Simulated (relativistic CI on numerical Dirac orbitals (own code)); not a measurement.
Radial Dirac CI calculation of Bh XXXV.

Command:

```sh
python run_levels.py task.json out
```

Input:

```
atom Bh  Z=107  charge=34  electrons=73
nucleus A=270  rms_radius_fm=5.9733
hamiltonian dirac-coulomb  breit=on  qed=on  c_scale=1
orbitals kli  potential=per-configuration
slater_scale 1
correlation none
mixing on
grid step=0.0125 r_max=5.8
scf mixing=0.4 start=green max_iterations=30 tolerance=2e-08 node_fill=0.05
configurations
  [Xe] 4f14 5d5
  [Kr] 4d10 4f14 5s2 5p5 5d6
  [Kr] 4d10 4f14 5s2 5p4 5d7
end
```

Output:

```
SCF 1: [Xe] 4f14 5d5
 iter      energy (Ha)   residual   last orbital (Ha)
    1    -40628.218625   9.53e+00    -75.52761
    2    -41103.002054   4.80e+00    -56.89554
    3    -41248.556053   5.09e-01    -42.04866
    4    -41250.666281   3.56e-01    -42.50542
    5    -41251.399161   1.81e-02    -41.46675
    6    -41251.399604   4.65e-03    -41.43526
    7    -41251.400477   5.83e-04    -41.43262
    8    -41251.400523   3.04e-05    -41.43378
    9    -41251.400524   2.29e-05    -41.43377
   10    -41251.400522   2.32e-07    -41.43372
   11    -41251.400522   7.69e-08    -41.43372
   12    -41251.400522   1.18e-10    -41.43372
SCF 2: [Kr] 4d10 4f14 5s2 5p5 5d6
 iter      energy (Ha)   residual   last orbital (Ha)
    1    -40618.784703   9.54e+00    -75.52761
    2    -41094.300478   4.80e+00    -56.87692
    3    -41239.920113   5.07e-01    -42.03626
    4    -41242.003136   3.51e-01    -42.50031
    5    -41242.720330   1.76e-02    -41.46494
    6    -41242.720944   4.56e-03    -41.43459
    7    -41242.721764   5.66e-04    -41.43182
    8    -41242.721804   3.21e-05    -41.43296
    9    -41242.721804   2.28e-05    -41.43294
   10    -41242.721802   2.48e-07    -41.43289
   11    -41242.721802   7.82e-08    -41.43289
   12    -41242.721802   1.19e-10    -41.43289
SCF 3: [Kr] 4d10 4f14 5s2 5p4 5d7
 iter      energy (Ha)   residual   last orbital (Ha)
    1    -40609.226880   9.54e+00    -75.52761
    2    -41085.497592   4.80e+00    -56.85892
    3    -41231.186450   5.05e-01    -42.02555
    4    -41233.240135   3.48e-01    -42.49633
    5    -41233.944385   1.72e-02    -41.46345
    6    -41233.945203   4.52e-03    -41.43398
    7    -41233.945971   5.51e-04    -41.43117
    8    -41233.946004   3.37e-05    -41.43228
    9    -41233.946004   2.29e-05    -41.43226
   10    -41233.946003   2.44e-07    -41.43221
   11    -41233.946003   7.94e-08    -41.43221
   12    -41233.946003   1.11e-10    -41.43221
orbital energies (Ha): 4d5/2 -84.2031  4f5/2 -67.9788  4f7/2 -66.9292  5s -58.1958  5p1/2 -54.6127  5p3/2 -47.9998  5d3/2 -42.5451  5d5/2 -41.4337
configuration averages (Ha): Dirac-Coulomb, Breit, QED
  5p6 5d5                     -41251.400522   66.225391   47.849195
  5p5 5d6                     -41242.721802   66.178134   47.836365
  5p4 5d7                     -41233.946003   66.130751   47.823497
levels: no., configuration, term, J, E (cm-1), weight
   1 5p6 5d5                2D   5/2              0.0  0.26
   2 5p6 5d5                6S   5/2         202140.7  0.33
   3 5p6 5d5                4G   7/2         233140.5  0.30
   4 5p6 5d5                4D   3/2         235337.9  0.37
   5 5p6 5d5                2H   11/2        241293.8  0.46
   6 5p6 5d5                2G   9/2         252634.0  0.34
   7 5p6 5d5                2D   5/2         260256.7  0.37
   8 5p6 5d5                4P   1/2         269088.6  0.37
   9 5p6 5d5                2F   7/2         271564.8  0.40
  10 5p6 5d5                2D   3/2         312458.2  0.65
  11 5p6 5d5                6S   5/2         430689.0  0.37
  12 5p6 5d5                4D   7/2         455496.8  0.52
  13 5p6 5d5                4G   11/2        461126.3  0.51
  14 5p6 5d5                4G   9/2         464070.1  0.64
lowest total energy -41139.596766 Ha
end: converged
```

Against the reference input this run has: iteration limit 30. The reference run ends at -41139.596766 Ha with Breit and QED terms. The change (iteration limit 30) leaves the energy and the levels as they were.

Run time about 0.36 s of CPU on one thread of Neoverse-V1 (shared host).
